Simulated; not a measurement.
Reactions of CH8BFSi2, SMILES `BC(F)([SiH3])[SiH3]`.

Program: an electronic-structure code. Geometries: PBE0-D4/def2-TZVP. ΔE: electronic, gas phase. CBS: MP2 limit from def2 TZ/QZ plus the TZ coupled-cluster correction, frozen cores. This one scheme is used for every species. One conformer a species, not always the lowest. Close contacts that the SMILES don't draw, and that count in the energies: Cl···B 2.28 Å in `B[SiH2][SiH2]Cl`.

(1) Order these by ΔE at CCSD(T)/CBS, lowest first. (Estimate.)
A. `BC(F)([SiH3])[SiH3]` + `CCC(C)(C)C` → `CC(C)(C)C[SiH3]` + `BC(C)(F)[SiH3]`
B. `BC(F)([SiH3])[SiH3]` + `B1C[SiH2]1` → `[SiH3]C1B[SiH2]1` + `BC(F)[SiH3]`
C. `BC(F)([SiH3])[SiH3]` + `[NH2][Al]([NH2])[F]` → `[NH2][Al]([F])[NH][SiH3]` + `BC(F)[SiH3]`
D. `BC(F)([SiH3])[SiH3]` + `[CH3][Al]1[CH2][SiH2]1` → `[SiH3][Al]1[CH2][SiH2]1` + `BC(C)(F)[SiH3]`
E. `BC(F)([SiH3])[SiH3]` + `N=C(N)O` → `N=C(N)O[SiH3]` + `BC(F)[SiH3]`
F. `BC(F)([SiH3])[SiH3]` + `C[SiH2][SiH2]Cl` → `B[SiH2][SiH2]Cl` + `CC(F)([SiH3])[SiH3]`
G. `BC(F)([SiH3])[SiH3]` + `NB(N)O` → `NB(N)O[SiH3]` + `BC(F)[SiH3]`

Largest T1 diagnostic: 0.014, for `[SiH3]C1B[SiH2]1`.

Answers

(1) G (-0.90 eV), E (-0.75 eV), C (-0.50 eV), B (-0.21 eV), A (+0.13 eV), D (+0.36 eV), F (+0.96 eV).

Wall times of runs on species here: PBE0-D4/def2-TZVP vibrational analysis (13 runs), 48 s to 7.8 min each. They ran on 2 to 4 threads of various AMD EPYC, Arm Neoverse and Intel Xeon processors (where recorded). Some shared hosts; development build.
